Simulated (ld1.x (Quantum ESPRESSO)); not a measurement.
Building the ultrasoft potential for Cm (Z = 96) (BLYP, fully relativistic).

The input file (ld1.x (Quantum ESPRESSO) 7.5):

```
&input
   title='Cm', zed=96., rel=2, dft='BLYP', iswitch=3,
   config='[Rn] 5f7 6d1 7s1.5 7p0', rel_dist='average',
   nld=7, rlderiv=2.95, eminld=-6.0, emaxld=5.0, deld=0.02
 /
 &inputp
   pseudotype=3, tm=.true., lloc=-2, rcloc=1.45,
   nlcc=.false.,
   which_augfun='PSQ', rmatch_augfun_nc=.true.,
   file_pseudopw='Cm.UPF', file_wfcaegen='ae.wfc', file_wfcncgen='nc.wfc', file_beta='beta', file_chi='chi', file_wfcusgen='us.wfc'
 /
8
6S  1  0   2.00   0.00  1.70  2.10  0.0
7S  2  0   1.50   0.00  1.70  2.10  0.0
6P  2  1   6.00   0.00  2.15  2.45  0.0
7P  3  1   0.00   0.00  2.15  2.45  0.0
6D  3  2   1.00   0.00  2.10  2.70  0.0
6D  3  2   0.00   0.45  2.10  2.70  0.0
5F  4  3   7.00   0.00  1.00  1.20  0.0
5F  4  3   0.00   4.15  1.00  1.20  0.0
 &test
   configts(1)='5f7 6s2 6p6 6d1 7s1.5 7p0'
 /
```

Command:

```bash
ld1.x < Cm.in > Cm.out
```

The program printed (shortened: banner, matrices, multipoles, cross overlaps and the repeated all-electron block are left out):

```
[... start of the log left out ...]

     Wfc 7P LC norm =  0.99997461 SC norm =  0.00002490 missing  0.00000050

     Wfc 7P LC norm =  0.99998135 SC norm =  0.00001615 missing  0.00000249

     Wfc 6D LC norm =  0.99992604 SC norm =  0.00007388 missing  0.00000008

     Wfc 6D LC norm =  0.99993640 SC norm =  0.00005840 missing  0.00000520

     Wfc 5F LC norm =  0.99957983 SC norm =  0.00042017 missing  0.00000000

     Wfc 5F LC norm =  0.99960113 SC norm =  0.00039841 missing  0.00000046
      Wfc-us  6S rcutus= 2.087  Estimated cut-off energy=    12.71 Ry
      Wfc-us  7S rcutus= 2.087  Estimated cut-off energy=    25.25 Ry
      Wfc-us  6P rcutus= 2.425  Estimated cut-off energy=    14.74 Ry
      Wfc-us  6P rcutus= 2.425  Estimated cut-off energy=    14.24 Ry
      Wfc-us  7P rcutus= 2.425  Estimated cut-off energy=    27.29 Ry
      Wfc-us  7P rcutus= 2.425  Estimated cut-off energy=    24.75 Ry
      Wfc-us  6D rcutus= 2.680  Estimated cut-off energy=    15.80 Ry
      Wfc-us  6D rcutus= 2.680  Estimated cut-off energy=    15.69 Ry
      Wfc-us  6D rcutus= 2.680  Estimated cut-off energy=    19.04 Ry
      Wfc-us  6D rcutus= 2.680  Estimated cut-off energy=    18.21 Ry
      Wfc-us  5F rcutus= 1.204  Estimated cut-off energy=   107.62 Ry
      Wfc-us  5F rcutus= 1.204  Estimated cut-off energy=   107.40 Ry
      Wfc-us  5F rcutus= 1.204  Estimated cut-off energy=   141.58 Ry
      Wfc-us  5F rcutus= 1.204  Estimated cut-off energy=   137.71 Ry

     Q pseudized with Bessel functions
     Expected ecutrho=     674.9924 due to l1=  3   l2=  3

 %%%%%%%%%%%%%%%%%%%%%%%%%%%%%%%%%%%%%%%%%%%%%%%%%%%%%%%%%%%%%%%%%%%%%%%%%%%%%%
     Error in routine chargeps (1):
     negative rho
 %%%%%%%%%%%%%%%%%%%%%%%%%%%%%%%%%%%%%%%%%%%%%%%%%%%%%%%%%%%%%%%%%%%%%%%%%%%%%%

     stopping ...
```

The run stopped because the spherical valence density built from the smooth waves and the augmentation charge turned negative at some radius.

The run took about 0.33 s on one core of a shared server CPU.
